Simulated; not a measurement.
## One elementary step

Start structure (CH5AlO2S, closed shell), relaxed at PBE0-D4/def2-TZVP:

```tsv
atom	x (Å)	y (Å)	z (Å)
Al1	-0.8508	-0.2069	0.5235
O2	0.3154	0.6260	-0.3443
C3	1.5431	0.2906	-0.9278
S4	-2.6066	0.8818	1.1984
H5	-2.1603	2.0230	0.6444
O6	-0.6389	-1.8499	0.8498
H7	2.3429	0.8952	-0.4880
H8	1.5143	0.4983	-2.0024
H9	1.7972	-0.7664	-0.7898
H10	-1.2564	-2.3917	1.3364
```

The step: CH₅AlO₂S ([CH3][O][Al]([OH])[SH]) → AlHSO ([OH][Al][S]) + CH₄O ([CH3][OH]) (still joined by a long Al–O bond); bonds formed: O2–H5; bonds broken: S4–H5; bonds weakened to dative contacts: Al1–O2. Computed with an electronic-structure code (basis: def2-TZVPP and def2-QZVPP); correlated methods freeze the cores. Extrapolation: Hartree–Fock as exp(−7.88 √X), correlation as X^−2.97. Energies below are by CCSD(T) at an estimated basis limit (MP2 extrapolated from triple and quadruple zeta, plus CCSD(T) − MP2 in triple zeta).

(1) What are the electronic barrier and the energy of the step, from the start structure to the end structure? (Judge from chemistry; the value comes from the calculation.)

The T1 diagnostic stays at or below 0.014.

Answers

(1) By the calculation: Barrier 148.9 kJ/mol; step energy 111.5 kJ/mol (uphill); reverse barrier, their difference, 37.4 kJ/mol. Barrier and step energy count from the start structure, the reverse barrier from the end structure.

The saddle point: One imaginary mode of 1081i cm⁻¹.
```csv
pair,start (Å),saddle (Å),end (Å)
O2–H5,3.01,1.19,0.97
Al1–O2,1.68,1.81,1.89
S4–H5,1.34,1.79,3.07
```

Zero-point energy (harmonic, PBE0-D4): ZPE is 172.0 kJ/mol at the start and 168.6 kJ/mol at the saddle, so the barrier goes from 148.9 to 145.4 kJ/mol.

First-order rate constant out of the start structure at 498 K by transition-state theory, with harmonic vibrational free energies alone and no tunnelling: ΔA‡ = 152.7 kJ/mol, so k = (kB T/h) exp(−ΔA‡/kB T) ≈ 10^-3 s⁻¹ (an order of magnitude at best: rotation, the number of equivalent paths and anharmonicity are left out).

Labels in which every atom is bracketed show which atoms are joined, not bond orders.

For scale, one of the runs: CCSD(T)/def2-TZVPP, 247 basis functions, launched by `dft run in.yaml --threads 4 --pin off --events-out ev --progress --plain --max-ram 9574MiB`. Time: 2.6 min of wall clock on 4 CPU threads of an Intel Xeon; the host was shared. Peak host memory: 5 GiB.
